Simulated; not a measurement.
Correlation energies from several functionals, in hartree. Species: Ne9+ 1s1; Ba2+ [Xe]; Sn17+ [Ar] 3d10 4s2 4p3; Ba [Xe] 6s2. Calculated with a radial shooting solver on a logarithmic mesh with Libxc functionals: non-relativistic Kohn-Sham, exchange-only PBE, spin-polarised, spherical densities, point nucleus. Every spin shell is full or empty, so the densities are truly spherical. Functionals are evaluated on that one density, not self-consistently.

| functional | Ne9+ | Ba2+ | Sn17+ | Ba |
|---|---|---|---|---|
| PW92 | -0.049834 | -5.2960 | -3.5602 | -5.3538 |
| VWN5 | -0.049755 | -5.3186 | -3.5755 | -5.3762 |
| Chachiyo | -0.049409 | -5.2291 | -3.5186 | -5.2855 |
| PBE | -0.0061468 | -2.9746 | -1.7782 | -3.0061 |
| PBEsol | -0.0087205 | -3.3603 | -2.0444 | -3.3998 |
| LYP | 0 | -2.7930 | -1.7600 | -2.8308 |
| TPSS | 0 | -2.9765 | -1.7817 | -3.0088 |
| B95 | 0 | -3.6554 | -2.3326 | -3.6853 |

Time and hardware: 4 timed runs behind this took 0.03 to 0.18 s of wall time each, on one thread (processor not recorded).
